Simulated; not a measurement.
A search over several starts for the lowest SCF solution of C2H9AlSi⁻, that is AlMe2(SiH3) with one electron more at the given spin, in a small basis.

```yaml
crystal:
  periodic: [false, false, false]
  atoms:
    - {symbol: Al, position_ang: [0.087048, 0.176478, -0.007422]}
    - {symbol: C, position_ang: [2.047003, 0.170875, -0.024910]}
    - {symbol: H, position_ang: [2.481025, 1.167792, -0.204874]}
    - {symbol: H, position_ang: [2.445154, -0.520690, -0.786849]}
    - {symbol: H, position_ang: [2.436142, -0.189056, 0.944712]}
    - {symbol: C, position_ang: [-0.902279, 1.868222, -0.000224]}
    - {symbol: H, position_ang: [-0.691825, 2.434790, -0.925044]}
    - {symbol: H, position_ang: [-0.566584, 2.509624, 0.833823]}
    - {symbol: H, position_ang: [-1.994236, 1.753299, 0.079483]}
    - {symbol: Si, position_ang: [-1.117158, -1.975479, 0.018322]}
    - {symbol: H, position_ang: [-1.951749, -2.133887, 1.257749]}
    - {symbol: H, position_ang: [-0.206714, -3.166964, -0.044059]}
    - {symbol: H, position_ang: [-2.065816, -2.095014, -1.140706]}
basis:
  gaussian: {orbitals: def2-SVP}
total_charge: -1
magnetization: {spin_polarized: true, initial_magnetization: 1}
hamiltonian: {xc: pbe0, dispersion: d4}
output: {orbitals: {seedname: orbitals}}
```

```sh
$ dft run in.yaml --threads 4 --pin off --events-out ev --progress --plain --max-ram 3916MiB
```

Shortened log:

```
Functional definition: PBE0
1088 factors; integrals over basis functions are off by at most 1.3e-3 eV
mean field evaluation 1: about -16675.0263 eV, gradient 3.0e1 eV
mean field evaluation 2: about -16673.5187 eV, gradient 3.4e1 eV
mean field evaluation 4: about -16679.7253 eV, gradient 7.4e-1 eV
mean field evaluation 8: about -16679.8702 eV, gradient 4.7e-2 eV
mean field evaluation 16: about -16679.8702 eV, gradient 6.1e-5 eV
mean field -16679.87020094 eV, -612.9739238624 hartree, gradient 6.4e-5 eV, S^2 0.755642; 0 other end points of the search recorded, 0 dependent functions left out
reference -16679.87023411 eV, -612.9739250813 hartree; 25, 24 occupied and 84, 85 virtual orbitals, 1088 factors
Total energy: -16680.10226179 eV, -612.9824519415 hartree
```

Run time 2 s (4 threads of Arm Neoverse V1 on a shared host).

The highest occupied level of the charge -1 doublet lies above zero (up to 1.88 eV). Energy differences put its binding near zero (-0.01 eV; vertical, to the charge 0 singlet, at PBE0-D4/def2-TZVPD), which leaves it undecided.
